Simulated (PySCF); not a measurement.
What settings do to a single point of Ra(SH)2

The sound run of Ra(SH)2 (singlet) uses PySCF 2.14.0, RKS BP86, Ra CRENBL with ECP78, S def2-SVP, H def2-SVP; non-relativistic Hamiltonian with scalar-relativistic core potentials where named; density fitting; no spin-orbit coupling, grid (50, 194), threshold 1e-8 Eh and 55 cycles, at the relaxed geometry:

```xyz
5

Ra   -1.7169    0.0000    0.0000
S    -0.0657    0.3876    2.4088
H     1.1695    0.2130    1.8562
S    -0.0657   -0.3876   -2.4088
H     1.1695   -0.2130   -1.8562
```

There Ra1 has a Mulliken charge of 0.85 e and the dipole about the centre of mass is 6.94 D. Each run below changes one thing and starts from free metal ions and neutral atoms unless it says otherwise; with 55 cycles, smearing, a level shift and second-order steps follow where DIIS fails, and their cycles count. Energy shifts count from the sound run.

| change | outcome | cycles | energy shift (eV) | largest force component (eV/Å) | charge on Ra1 (e) | dipole about the centre of mass (D) |
| --- | --- | --- | --- | --- | --- | --- |
| threshold 0.001 | converged | 7 | 0.0018 | 0.06 | 0.86 | 7.13 |
| spin (2S) set to 3, limit 96 cycles | refused | – | – | – | – | – |
| start from a density of up to 30 smeared cycles (not counted) | converged | 8 | 0.0000 | 0.01 | 0.85 | 6.94 |
| grid (30, 86) | converged | 11 | 0.0041 | 0.06 | 0.85 | 6.94 |
| H5 put 0.5 Å from Ra1, limit 81 cycles | converged | 17 | 153.97 | 498.03 | 3.42 | 8.56 |

Question: How does the run with this change end: all coordinates × 1.12?

Answer: outcome converged, cycles 17, energy shift (eV) 1.06, largest force component (eV/Å) 2.41, charge on Ra1 (e) 0.87, dipole about the centre of mass (D) 8.62.

Unsound on purpose, so not properties of the compound: H5 put 0.5 Å from Ra1, limit 81 cycles.

Forces carry noise of the integration grid, about 0.01 to 0.03 eV/Å.

Cost: 7 of the runs behind this (PySCF; inputs of 5 atoms) took 3.6 s to 3 min of wall time each (median 4.8 s), on 2 threads of Intel Xeon Platinum 8259CL (Skylake/Cascade Lake). The hosts were shared with other jobs.
